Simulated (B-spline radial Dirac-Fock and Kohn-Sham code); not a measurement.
**At⁵⁺: non-radiative channels of the N4 vacancy**

System: the At⁵⁺ ion, configuration [Xe] 4f14 5d10 6s2, inside a Watson sphere of charge -5 and radius 3 Å (a model of the Madelung potential; inside it an electron's potential energy is raised by 24.0 eV).

Input of the calculation (task.json; shells as n, l, electrons):

```json
{"items": [{
  "Z": 85,
  "q": 5,
  "cfg": [[1, 0, 2], [2, 0, 2], [2, 1, 6], [3, 0, 2], [3, 1, 6], [3, 2, 10], [4, 0, 2], [4, 1, 6], [4, 2, 10], [4, 3, 14], [5, 0, 2], [5, 1, 6], [5, 2, 10], [6, 0, 2]],
  "A": 210,
  "rrms": 5.5391,
  "watson": [-5, 3.0],
  "do": ["binding", "quiet", "decay"],
  "holes": ["K", "L1", "L2", "L3", "M1", "M2", "M3", "M4", "M5", "N1", "N2", "N3", "N4", "N5", "N6", "N7"]
}]}
```

Command: `python xray_run.py task.json out`

Model: independent-particle rates on relativistic LDA orbitals of the hole state (multipoles up to L = 3, Coulomb Auger matrix elements, transition energies from Dirac-Fock). Program: a radial finite-basis atomic code. Kinetic energies are configuration averages from the vacuum level; the two-hole energies are estimated from single-hole states.

```tsv
transition	kinetic energy (eV)	width (meV)	share (%)
N4-N6N6	41.59	407	6.0
N4-N6N7	46.99	1310	19.3
N4-N6O1	59.42	668	9.9
N4-N7O1	65.71	55.0	0.8
N4-N6O2	112.6	566	8.4
N4-N7O2	118.7	100	1.5
N4-N6O3	143.7	758	11.2
N4-N7O3	150.0	48.7	0.7
N4-N6O4	223.4	699	10.3
N4-N6O5	227.6	731	10.8
N4-N7O4	229.5	770	11.4
N4-O1O4	232.4	71.1	1.1
N4-N6P1	262.5	126	1.9
N4-O3O4	314.9	90.3	1.3
N4-O4O4	393.1	51.6	0.8
N4-O4O5	397.0	102	1.5
```

Coster-Kronig rates are the weakest part of this model and often come out 1.5 to 2.5 times too large. The listed channels hold 97 % of the non-radiative rate. Summed by principal shells, of 6.76 eV in all: NNO 65.5 %, NNN 25.7 %, NOO 6.6 %, NNP 2.0 %.
